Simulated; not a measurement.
Relaxation of C₃H₉AlS (14 atoms, charge 0, multiplicity 1), to a largest force component of 0.015 eV/Å in at most 40 steps.

All numbers below come from RKS PBE0-D4/6-31G.

```xyz
14
Properties=species:S:1:pos:R:3
C -1.579 0.915 0.486
Al 0.279 0.409 0.345
C 0.853 -0.944 1.656
C 1.119 0.246 -1.494
S -0.277 0.261 -2.751
H -1.871 1.220 1.528
H -1.772 1.855 -0.158
H -2.234 0.145 0.121
H 1.564 -0.450 2.451
H 0.005 -1.367 2.216
H 1.419 -1.757 1.165
H 1.624 -0.712 -1.551
H 1.691 1.107 -1.688
H -0.836 -0.956 -2.297
```

Q: Where does it end, and by what steps?

A: The run ended unconverged. Limits of this set-up: no polarisation functions. After 39 steps the energy has fallen by 0.714 eV; H14 moved furthest, 2.36 Å.

| step | energy less start (eV) | largest force component (eV/Å) | accepted |
| --- | --- | --- | --- |
| 0 | 0.0000 | 3.301 | yes |
| 2 | -0.5858 | 0.392 | yes |
| 4 | -0.6126 | 0.066 | yes |
| 6 | -0.6200 | 0.021 | yes |
| 8 | -0.6243 | 0.122 | yes |
| 10 | -0.6338 | 0.122 | yes |
| 12 | -0.6415 | 0.228 | yes |
| 14 | -0.6509 | 0.148 | yes |
| 16 | -0.6562 | 0.137 | yes |
| 18 | -0.6595 | 0.103 | yes |
| 20 | -0.6617 | 0.042 | yes |
| 22 | -0.6627 | 0.029 | yes |
| 24 | -0.6638 | 0.024 | yes |
| 26 | -0.6563 | 0.340 | no |
| 28 | -0.6653 | 0.105 | yes |
| 30 | -0.6668 | 0.037 | yes |
| 32 | -0.6695 | 0.157 | yes |
| 34 | -0.6750 | 0.171 | yes |
| 36 | -0.6834 | 0.318 | yes |
| 38 | -0.7049 | 0.288 | yes |
| 39 | -0.7137 | 0.357 | yes |

```xyz
14
Properties=species:S:1:pos:R:3
C -1.869 0.332 0.344
Al 0.032 -0.209 0.244
C 1.198 -0.334 1.838
C 0.765 -0.606 -1.557
S 0.837 1.231 -2.205
H -2.345 -0.031 1.265
H -1.952 1.430 0.351
H -2.452 -0.038 -0.510
H 1.586 0.659 2.111
H 0.643 -0.713 2.706
H 2.060 -0.989 1.667
H 0.201 -1.214 -2.289
H 1.819 -0.932 -1.554
H -0.537 1.385 -2.382
```

The run took 3.2 min on 1 thread of Arm Neoverse V2 (shared host), peak memory 0.17 GiB.
